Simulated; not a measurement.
Species: CH3BNSi, SMILES `N#C[B-][SiH3]` (charge -1, multiplicity 1).

Question: Give a relaxed geometry from the program with PBE0-D3(BJ)/def2-TZVPD.

Answer: This is not unique; one that fits is the end point of this relaxation (other conformers can exist; outside a Z-matrix the atoms follow the SMILES, hydrogens last).
Z-matrix (Å, degrees):
```
Si
H 1 1.5035
H 1 1.5036 2 104.61
H 1 1.5235 2 102.53 3 106.75
B 1 1.9806 2 109.51 4 136.10
C 5 1.5021 1 120.22 2 -123.27
N 6 1.1733 1 150.50 2 -112.35
```
